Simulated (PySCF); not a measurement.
A species of formula C2H8OSi has this rotational fingerprint, computed with PBE0-D3(BJ)/def2-SVP geometry optimisation, gas phase in PySCF:

- Rotational constants: A = 25091, B = 2560, C = 2463 MHz
- Dipole components: |μa| = 0.48 D, |μb| = 0.93 D, |μc| = 0.02 D
- Inertial defect: -12.33 u·Å²
- κ: -0.99

Task: Which structure is it? (One computed conformer of each.)
A. `[CH3:1][CH2:2][SiH2:3][OH:4]` with C1–C2–Si3–O4 177°, C2–Si3–O4–H 60°
B. `[CH3:1][SiH:2]([CH3:3])[OH:4]` with C1–Si2–O4–H 64° (dimethylsilanol)
C. `[CH3:1][O:2][CH2:3][SiH3:4]` with C1–O2–C3–Si4 179°
D. `[OH:1][CH2:2][CH2:3][SiH3:4]` with H–O1–C2–C3 -61°, O1–C2–C3–Si4 -46°
E. `[CH3:1][O:2][SiH2:3][CH3:4]` with C1–O2–Si3–C4 180°
F. Si(OEt)H3 (`C(C)O[SiH3]`)

Result: F. It is [H][Si]([H])([H])OCC, a near-prolate asymmetric top. The candidates at the same level (rigid rotor, commonest isotopes):

```json
{"SMILES": "C[SiH](C)O", "A (MHz)": "6018", "B (MHz)": "5432", "C (MHz)": "3352", "μa (D)": "1.12", "μb (D)": "0.08", "μc (D)": "0.18", "Δ (u·Å²)": "-26.27", "point group": "–", "rotor": "asymmetric top"}
{"SMILES": "OCC[SiH3]", "A (MHz)": "10540", "B (MHz)": "3439", "C (MHz)": "2878", "μa (D)": "0.50", "μb (D)": "1.50", "μc (D)": "1.18", "Δ (u·Å²)": "-19.34", "point group": "C1", "rotor": "asymmetric top"}
{"SMILES": "CO[SiH2]C", "A (MHz)": "16992", "B (MHz)": "3054", "C (MHz)": "2763", "μa (D)": "0.12", "μb (D)": "0.30", "μc (D)": "0.00", "Δ (u·Å²)": "-12.33", "point group": "Cs", "rotor": "near-prolate asymmetric top"}
{"SMILES": "CC[SiH2]O", "A (MHz)": "16813", "B (MHz)": "2817", "C (MHz)": "2576", "μa (D)": "0.90", "μb (D)": "1.18", "μc (D)": "1.11", "Δ (u·Å²)": "-13.26", "point group": "–", "rotor": "near-prolate asymmetric top"}
{"SMILES": "[H][Si]([H])([H])OCC", "A (MHz)": "25091", "B (MHz)": "2560", "C (MHz)": "2463", "μa (D)": "0.48", "μb (D)": "0.93", "μc (D)": "0.02", "Δ (u·Å²)": "-12.33", "point group": "–", "rotor": "near-prolate asymmetric top"}
{"SMILES": "COC[SiH3]", "A (MHz)": "23156", "B (MHz)": "2503", "C (MHz)": "2391", "μa (D)": "0.96", "μb (D)": "1.24", "μc (D)": "0.00", "Δ (u·Å²)": "-12.39", "point group": "Cs", "rotor": "near-prolate asymmetric top"}
```

`CC[SiH2]O` has A 33 % too low; `COC[SiH3]` has A 8 % too low; `OCC[SiH3]` has A 58 % too low; `CO[SiH2]C` has A 32 % too low; `C[SiH](C)O` has B 112 % too high. No structure here is proved a minimum.

Cost: 6 timed runs behind this (PBE0-D3(BJ)/def2-SVP geometry optimisation; inputs of 12 atoms) took 11 to 23 s of wall time each (median 16 s), on one thread of Arm Neoverse V1 (where recorded). Some hosts were shared with other jobs, which can slow a run.
